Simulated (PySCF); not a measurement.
Question: Write Cartesian coordinates for `[AlH3-][P+](C)(C1CC1)C` as optimised with PBE0-D3(BJ)/def2-SVP.

Answer: 
```xyz
21
C5H14AlP angstrom
C     -0.777   -1.787   -0.958
P     -0.559   -0.232   -0.028
C     -1.732   -0.361    1.365
Al    -0.932    1.766   -1.410
C      1.073   -0.385    0.737
C      1.777    0.863    1.208
C      2.279    0.144    0.002
H     -0.640   -2.666   -0.311
H     -0.042   -1.816   -1.775
H     -1.785   -1.808   -1.397
H     -1.587    0.502    2.029
H     -2.760   -0.330    0.976
H     -1.581   -1.291    1.934
H      0.220    1.583   -2.519
H     -2.444    1.423   -1.846
H     -0.725    2.927   -0.313
H      1.211   -1.293    1.336
H      1.272    1.822    1.056
H      2.345    0.789    2.138
H      3.202   -0.436    0.082
H      2.115    0.610   -0.975
```

Orientation and origin are arbitrary. Atoms count from 1 in this order. P2 (phosphorus bonded to Al and 3 C) is distorted tetrahedral (angles from 104.5° to 116.3°). Al4 (aluminium bonded to P and 3 H) has angles from 97.0° to 117.4°. The 3-membered ring C5–C6–C7 has internal angles of 59.3° to 60.4°.

Bonds between heavy atoms (Å): C1–P2 1.825, P2–C3 1.825, P2–Al4 2.458, P2–C5 1.809, C5–C6 1.508, C6–C7 1.491, C5–C7 1.508.

Computed, not measured: PBE0-D3(BJ)/def2-SVP geometry optimisation, gas phase (PySCF 2.14.0).

Point group: Cs (tolerance 0.08 Å). Stationary, but not proved a minimum. One conformer, not necessarily the lowest (C1–P2–C5–C6 160°).

Time and hardware: the PBE0-D3(BJ)/def2-SVP geometry optimisation behind this (21 atoms in its input) took 3.6 min (wall time) on one thread of Arm Neoverse V2, with a peak memory of 0.84 GiB. The host was shared with other jobs, which can slow a run.
